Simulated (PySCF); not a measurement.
Theory: delta-SCF UKS SCAN, pcX-2 on the ionised atom, pcseg-1 elsewhere, spin-free X2C (PySCF). Geometries: PBE0-D3(BJ)/def2-SVP; isolated species, one conformer each. Values against the vacuum level.

Problem. Rank by computed C 1s binding energy, lowest first.
A. Carbon in `O=C=N[Si](Cl)(Cl)Cl`
B. Carbon in C2H8Mg2
C. Carbon in `C[Se](C)->B(F)(F)F`

Solution. B (288.84 eV), C (291.69 eV), A (295.91 eV).

From the lowest up, the atoms are bonded to: 3 H and Mg (288.84); Se and 3 H (291.69); O and N (295.91).

---

Computed, not measured: delta-SCF UKS SCAN, pcX-2 on the ionised atom, pcseg-1 elsewhere, spin-free X2C (PySCF). Geometries: PBE0-D3(BJ)/def2-SVP; isolated species, one conformer each. Values against the vacuum level.

Question: Rank by computed C 1s binding energy, lowest first.
A. C1 in `[CH3:1][CH2:2][n:3]1[cH:4][cH:5][cH:6][cH:7]1`
B. Carbon in `C[Se-]`
C. Carbon in `CS(=O)(=O)Cl`

Answer: B (285.14 eV), A (290.87 eV), C (292.68 eV).

From the lowest up, the atoms are bonded to: Se and 3 H in a species of charge -1 (285.14); C and 3 H (290.87); S and 3 H (292.68).

The basis sets have no added diffuse functions, a weakness for anions.

Time and hardware: 6 timed runs behind this (inputs of 5 to 16 atoms) took 1.6 to 63 s of wall time each (median 23 s), on one thread of various AMD EPYC and Arm Neoverse processors (where recorded). Some hosts were shared, so the times are rough.
